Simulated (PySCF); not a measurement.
## Ionisation energy of Fr⁸⁴⁺ by level of theory

Fr⁸⁴⁺ [He] 2s1 [2s1/2^1, M_J = 1/2] → Fr⁸⁵⁺ 1s2, as a difference of total energies. All numbers are calculated (PySCF 2.14, the two-component X2C-1e Hamiltonian, in an even-tempered Gaussian basis (16 s from 82 bohr⁻², ratio 2.4; 13 p from 110 bohr⁻², ratio 2.4; 5 d from 330 bohr⁻², ratio 2.6; 4 f from 490 bohr⁻², ratio 2.6)). Correlated levels: nothing frozen; the 22 highest virtual spinors dropped. "Screened" scales the spin-orbit matrix elements by Boettger's factors to mimic the two-electron term; Breit and QED terms are absent.

```
                    method  ionisation energy (eV)
 GHF (screened spin-orbit)                 28730.6
GMP2 (screened spin-orbit)                 28730.9
```

For this ion Breit and QED terms and the two-electron picture change, all absent here, outweigh the correlation shift from GHF to GMP2.

For comparison: 28683.4 ± 0.5 eV (theoretical estimate listed by NIST; NIST Atomic Spectra Database, ionization energies).
